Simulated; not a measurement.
Reactions of F2H2OSn (`[OH][SnH]([F])[F]`).

Gas-phase electronic energies from the program, PBE0-D4/def2-TZVP geometries. CBS: MP2 limit from def2 TZ/QZ plus the TZ coupled-cluster correction, frozen cores. This one scheme is used for every species. def2 core potentials past Kr. For Ge, I, Sn outer-core shells are correlated without core-valence functions, which leaves a few kJ/mol of doubt a bond. Scalar relativity is left out up to krypton. One conformer a species, not always the lowest.

Task: Order these by ΔE at CCSD(T)/CBS, lowest first. (An estimate is asked.)
A. `[OH][SnH]([F])[F]` + `CN(C)[SiH]` → `C[N](C)[SnH]([OH])[F]` + `F[SiH]`
B. `[OH][SnH]([F])[F]` + `[OH][Ge]([OH])([F])[F]` → `[OH][Sn]([OH])([F])[F]` + `[OH][GeH]([F])[F]`
C. `[OH][SnH]([F])[F]` + `CC(F)I` → `[F][SnH]([F])[I]` + `CC(O)F`
D. `[OH][SnH]([F])[F]` + `[F][GeH2][O]C(F)(F)F` → `[F][SnH]([F])[O]C(F)(F)F` + `[OH][GeH2][F]`
E. `[OH][SnH]([F])[F]` + NH₃ → `[NH2][SnH]([OH])[F]` + H–F
F. `[OH][SnH]([F])[F]` + silanol → `[F][SnH]([F])[O][SiH3]` + H₂O
G. `[OH][SnH]([F])[F]` + BH₃ → `[BH2][SnH]([OH])[F]` + H–F

Result: C (-20.3 kcal/mol), F (-4.5 kcal/mol), D (+0.3 kcal/mol), B (+4.9 kcal/mol), A (+7.0 kcal/mol), E (+11.6 kcal/mol), G (+13.9 kcal/mol).

Largest T1 diagnostic: 0.015, for `F[SiH]`.

Wall-clock times of runs on species here: PBE0-D4/def2-TZVP vibrational analysis (18 runs), 0.8 s to 3.9 min each. They ran on 2 to 4 threads of various AMD EPYC, Arm Neoverse and Intel Xeon processors (where recorded). Some shared hosts; development build.
